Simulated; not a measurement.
Values are calculated unless marked as measured or tabulated.
All-electron atom: the rhenium ion Re2+ in [Xe] 4f14 5d5. Level of theory: scalar-relativistic Kohn-Sham, LDA (Slater exchange, Perdew-Wang correlation), spin-polarised, spherical densities, finite nucleus; open shells are filled with parallel spins first (spin-orbit coupling, left out, can overturn this in heavy ions); Fermi nuclear charge, rms radius 5.3698 fm (a radial shooting solver on a logarithmic mesh with Libxc functionals).

Normalised radial functions P(r) = r R(r), r in bohr:

r,5s down,4f down
0.002997,0.1442,0.0000
0.004062,0.1683,0.0000
0.005461,0.1878,0.0000
0.007342,0.1974,0.0000
0.009951,0.1873,0.0001
0.01338,0.1470,0.0003
0.01813,0.0640,0.0008
0.02438,-0.0574,0.0023
0.03304,-0.2000,0.0066
0.04442,-0.2984,0.0177
0.05972,-0.2727,0.0444
0.08094,-0.0579,0.1065
0.1088,0.2629,0.2281
0.1475,0.4419,0.4456
0.1983,0.2004,0.7494
0.2687,-0.3670,1.0887
0.3613,-0.6417,1.3097
0.4857,-0.1892,1.3037
0.6583,0.6848,1.0649
0.8851,1.1644,0.7185
1.2,0.9710,0.3848
1.613,0.4919,0.1643
2.186,0.1462,0.0510
2.939,0.0251,0.0113
3.951,0.0021,0.0015
5.354,0.0001,0.0001
7.199,0.0000,0.0000

5s down: eigenvalue -100.77 eV, 4 radial nodes at r = 0.0214, 0.0856, 0.222, 0.520 bohr, <r> = 1.03 bohr, 90 % of the charge inside 1.48 bohr. 4f down: eigenvalue -58.716 eV, 0 radial nodes, <r> = 0.578 bohr, 90 % of the charge inside 0.949 bohr.

Run time: the calculation behind this took 0.49 s (wall time) on one thread (processor not recorded).
